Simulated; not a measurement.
Consider the substitution at a C–C bond: `CCc1cccc(C(=O)O)c1` + `CBO` → `CBOC(=O)O` + `CCc1ccccc1`.

Isolated molecules relaxed with PBE0-D4/def2-TZVP; ΔE leaves out vibrations. CCSD(T)/CBS adds triple-zeta CCSD(T) − MP2 to the extrapolated MP2 energy (def2 sets, frozen cores). Functionals use def2-TZVPP. B3LYP here is the variant with VWN-RPA as its local correlation; programs differ in this. One conformer a species, not always the lowest.

```tsv
level	ΔE (kJ/mol)	difference from CCSD(T)/CBS
r2SCAN-D4	28.7	-3.7
ωB97X-V	24.9	-7.5
ωB97M-V	27.6	-4.8
B2PLYP	28.8	-3.6
PBE	30.1	-2.3
r2SCAN	27.4	-5.0
PBE0	25.9	-6.5
B3LYP	24.6	-7.8
HF/def2-TZVPP	6.2	-26.2
MP2/def2-TZVPP	37.3	4.9
CCSD/def2-TZVPP	27.1	-5.3
HF/def2-QZVPP	5.5	-26.9
MP2/def2-QZVPP	37.7	5.3
SCS-MP2/def2-QZVPP	32.9	0.5
HF/CBS(def2)	5.4	-27.0
CCSD/CBS(def2)	28.2	-4.2
CCSD(T)/CBS	32.4	0
```

Largest T1 diagnostic among the species: 0.014.

In def2-TZVPP, CCSD(T) changes the Hartree–Fock value by +25.0 kJ/mol (the triples alone add +4.2 kJ/mol) and MP2 changes it by +31.1 kJ/mol. The D4 term adds +5.1 kJ/mol with B3LYP and +3.1 kJ/mol with PBE0; it sums over pairs of atoms, weighted by their polarisabilities, and B3LYP, whose exchange is more repulsive, gets the larger term. From PBE to PBE0 (25 % exact exchange), in def2-TZVPP and without D4, ΔE moves by −4.2 kJ/mol.

CCSD(T)/CBS has its own doubt, a few kJ/mol and more with outer-core shells, so smaller differences from it don't rank the levels.

Wall times of runs on species here (8 to 21 atoms): PBE0-D4/def2-TZVPP single point (4 runs), 1.2 to 10 s each on 2 to 4 threads, plus one NVIDIA H100 GPU for 2 of the runs; PBE0-D4/def2-TZVP vibrational analysis, 39 s on 2 threads. They ran on AMD EPYC 7R13 or Arm Neoverse V1 (where recorded). Some hosts and some GPUs were shared, and the program was a development build.
